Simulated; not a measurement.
Values are calculated unless marked as measured or tabulated.
Species: Nb4+. Configuration: [Kr] 4d1 (the NIST ground configuration).

Level of theory: scalar-relativistic Kohn-Sham, Wu-Cohen GGA, spin-polarised, spherical densities, point nucleus; open shells are filled with parallel spins first (spin-orbit coupling, left out, can overturn this in heavy ions) (a radial shooting solver on a logarithmic mesh with Libxc functionals).

Energy parts (hartree):
| part | energy |
|---|---|
| total | -3815.98759 |
| kinetic | 3929.23063 |
| electron-nucleus | -9131.11552 |
| Hartree | 1502.59710 |
| exchange-correlation | -116.69980 |

Orbitals (lengths in bohr, moments of r in powers of bohr; r(max) is where P^2 peaks):
orbital  occ.  eigenvalue (hartree)      <r>     <r^2>   r(max)   <1/r>
1s up       1             -692.8094  0.03610  0.001758  0.02350   42.39
1s down     1             -692.8096  0.03610  0.001758  0.02350   42.39
2s up       1             -98.40754   0.1581   0.02946   0.1332   9.524
2s down     1             -98.40262   0.1581   0.02946   0.1332   9.524
2p up       3             -88.07745   0.1377   0.02318   0.1064   9.272
2p down     3             -88.07377   0.1377   0.02318   0.1064   9.272
3s up       1             -17.84563   0.4433    0.2252   0.3956   3.252
3s down     1             -17.84267   0.4433    0.2252   0.3956   3.252
3p up       3             -14.46884   0.4458    0.2314   0.3892   3.092
3p down     3             -14.46557   0.4458    0.2314   0.3892   3.092
3d up       5              -8.94412   0.4327    0.2258   0.3341   2.856
3d down     5              -8.93931   0.4326    0.2257   0.3342   2.856
4s up       1              -3.81551    1.136     1.459    1.025   1.195
4s down     1              -3.78642    1.134     1.452    1.023   1.199
4p up       3              -2.91001    1.251     1.782    1.108   1.069
4p down     3              -2.87750    1.248     1.773    1.106   1.073
4d up       1              -1.61167    1.603     2.977    1.354  0.8144
4d down     0              -1.57485    1.602     2.979    1.350  0.8159

The highest occupied level is 4d up at -43.856 eV. Spin moment in Bohr magnetons: 1. Summed over all electrons, <r^2> = 20.85 bohr^2, which gives a Langevin (diamagnetic) susceptibility term of -16.5 x 10^-6 cm^3/mol. The density falls to 0.001 e/bohr^3 at r = 2.99 bohr. For comparison, the ionisation energy in NIST's Atomic Spectra Database is 50.573 eV (measured). In exact Kohn-Sham theory the highest level is minus the ionisation energy, but local and semilocal functionals leave it too shallow, through self-interaction and a potential that decays too fast; potentials with the right tail come closer.

The calculation behind this took 0.28 s (wall time) on one thread (processor not recorded).
